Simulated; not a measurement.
PBE against PBE0 for C2H6Ge2 (SMILES [GeH3][GeH]1[CH]=[CH]1), multiplicity 1. Each level is taken at its own relaxed geometries (where no basis is named, def2-TZVP; DFT functionals carry a dispersion term only where D3 is named).

The structure compared is the lowest at PBE0 among those that both levels reach and that pass the checks made (modes over 15 cm⁻¹, clear bonding, no singlet with degenerate open orbitals and, where defined, T1 under 0.022 for singlets or 0.03 for open shells and <S²> within 0.1 of the pure value). Its geometry at PBE0:

```xyz
10

Ge     1.4978    -0.9842    -0.7011
Ge    -0.5270     0.3189    -0.5635
C     -1.6003     0.2792     1.0317
C     -0.8900     1.3866     0.9943
H      1.2376    -2.3235    -1.4110
H      2.0000    -1.2559     0.7245
H      2.5827    -0.2270    -1.4852
H     -1.2227     0.7212    -1.8748
H     -2.3282    -0.1884     1.6839
H     -0.7496     2.2731     1.6012
```
Charge 0, spin multiplicity 1.

```json
[
 {"quantity": "Cs saddle (mode on H atoms) above the Cs minimum (kcal/mol)", "PBE": "0.4", "PBE0": "0.4", "PBE − PBE0": "0.0"},
 {"quantity": "mean C–C bond (Å)", "PBE": "1.325", "PBE0": "1.316", "PBE − PBE0": "+0.009"},
 {"quantity": "mean C–Ge bond (Å)", "PBE": "1.943", "PBE0": "1.923", "PBE − PBE0": "+0.020"},
 {"quantity": "mean C–H bond (Å)", "PBE": "1.091", "PBE0": "1.083", "PBE − PBE0": "+0.008"},
 {"quantity": "mean Ge–Ge bond (Å)", "PBE": "2.426", "PBE0": "2.412", "PBE − PBE0": "+0.014"},
 {"quantity": "mean Ge–H bond (Å)", "PBE": "1.548", "PBE0": "1.537", "PBE − PBE0": "+0.011"},
 {"quantity": "highest mode (cm⁻¹)", "PBE": "3120", "PBE0": "3217", "PBE − PBE0": "-97"},
 {"quantity": "harmonic zero-point energy (kcal/mol)", "PBE": "36.73", "PBE0": "38.16", "PBE − PBE0": "-1.44"}
]
```

Energy differences are electronic, without zero-point terms. The ab initio and DFT runs are restricted. Only some starts were tried; other isomers or loose complexes may lie lower. Modes are matched by rank, not by symmetry. 

PBE0 is itself an approximate functional, so these are differences between two approximations. Differences are taken before rounding.
Bonds are judged by distance (1.2 times the sum of covalent radii, 1.32 for bridging hydrogen, 1.5 where pieces are held stiffly; atoms across a flat four-ring of two O, N, S or halogen bridges, and doubly bridged s-block atoms, are not joined).
